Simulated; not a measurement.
Question: Bh, configuration [Rn] 5f13 6d6 7s2 (not the ground configuration). Calculated with a radial shooting solver on a logarithmic mesh with Libxc functionals: scalar-relativistic Kohn-Sham, PBE, spin-unpolarised, spherical densities, finite nucleus; Fermi nuclear charge, rms radius 5.97 fm (estimated from 0.836 A^(1/3) + 0.57 fm). Some entries of the table are withheld. Estimate them.

orbital,occ.,eigenvalue (eV),<r> (bohr),<r^2> (bohr^2)
1s,2,-169871.1,0.01069,0.0001649
2s,2,-33824.23,0.04483,0.002412
2p,6,-26218.22,(1),0.002397
3s,2,-8947.968,0.1165,0.01559
3p,6,-6903.265,0.1247,0.01808
3d,10,-5536.410,(2),0.01533
4s,2,-2488.312,0.2489,0.06995
4p,6,-1825.125,0.2757,(3)
4d,10,-1304.295,0.2846,0.09304
4f,14,-802.3531,0.2719,0.08543
5s,2,-615.3038,0.4963,0.2754
5p,6,-397.6954,0.5689,0.3630
5d,10,-212.3293,0.6469,0.4741
6s,2,-101.4673,1.043,(4)
6p,6,-46.3472,1.310,1.928
5f,13,-41.8014,0.8163,0.7832
7s,2,-7.4954,2.825,9.073
6d,6,-5.2657,2.100,5.251

Answer: 
(1) 2p <r> (bohr): 0.04412
(2) 3d <r> (bohr): 0.1146
(3) 4p <r^2> (bohr^2): 0.08628
(4) 6s <r^2> (bohr^2): 1.213

Run time: the calculation behind this took 0.26 s of wall time on one thread (processor not recorded).
